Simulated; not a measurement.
Reactions of Cl₃FSn, SMILES `[F][Sn]([Cl])([Cl])[Cl]`.

Gas-phase electronic energies from the program, PBE0-D4/def2-TZVP geometries. CCSD(T)/CBS adds triple-zeta CCSD(T) − MP2 to the extrapolated MP2 energy (def2 sets, frozen cores). This one scheme is used for every species, atoms too. DFT in def2-TZVPP. No spin–orbit coupling; open shells (•) take unrestricted orbitals. Spin–orbit coupling would lower the free atoms: a little for Cl, F; strongly for Sn. Elements past krypton have def2 core potentials. Bonds to Sn are less sure, by a few kJ/mol each and by 10 to 20 or more in all where they break to atoms, as the def2 sets lack core-valence functions. Each species was taken in one conformer, which may not be the lowest.

| reaction | PBE-D4 (kJ/mol) | HF/CBS(def2) (kJ/mol) |
| --- | --- | --- |
| `[F][Sn]([Cl])([Cl])[Cl]` + NH₃ → `[NH2][Sn]([F])([Cl])[Cl]` + HCl | 72 | 81 |
| `[F][Sn]([Cl])([Cl])[Cl]` + H₂S → `[SH][Sn]([Cl])([Cl])[Cl]` + H–F | -22 | -1 |
| `[F][Sn]([Cl])([Cl])[Cl]` → Cl• + `[F][Sn]([Cl])[Cl]`• | 341 | 259 |
| `[F][Sn]([Cl])([Cl])[Cl]` + `C#N` → `N#[C][Sn]([F])([Cl])[Cl]` + HCl | 82 | 87 |
| `[F][Sn]([Cl])([Cl])[Cl]` + H–F → `[F][Sn]([F])([Cl])[Cl]` + HCl | 37 | 33 |
| `[F][Sn]([Cl])([Cl])[Cl]` + H₂ → `[F][SnH]([Cl])[Cl]` + HCl | 55 | 45 |
| `[F][Sn]([Cl])([Cl])[Cl]` → F• + `[Cl][Sn]([Cl])[Cl]`• | 450 | 307 |
| `[F][Sn]([Cl])([Cl])[Cl]` + `O[Si](O)(O)O` → `O[Si](O)(O)[O][Sn]([Cl])([Cl])[Cl]` + H–F | 10 | 18 |
| `[F][Sn]([Cl])([Cl])[Cl]` + HCl → `[Cl][Sn]([Cl])([Cl])[Cl]` + H–F | -34 | -31 |
| `[F][Sn]([Cl])([Cl])[Cl]` → 3 Cl• + F• + Sn• | 1460 | 977 |

**Question.** Give the CCSD(T)/CBS values in the same order. (Best estimate.)

**Answer.** The program gave: 70, -23, 369, 79, 40, 57, 473, -4, -39, 1447 kJ/mol.

Largest T1 diagnostic: 0.016, for `[F][Sn]([Cl])[Cl]`•.

Wall-clock times of runs on species here (2 to 12 atoms): PBE-D4/def2-TZVPP single point (17 runs), 0.1 to 13 s each on 2 to 5 threads, plus one NVIDIA H100 GPU for one of the runs; PBE0-D4/def2-TZVP vibrational analysis (16 runs), 0.15 s to 4.1 min each on 2 to 5 threads, plus one NVIDIA H100 GPU for one of the runs. They ran on various AMD EPYC, Arm Neoverse and Intel Xeon processors (where recorded). Some hosts and some GPUs were shared, so the times are rough. The program was a development build.
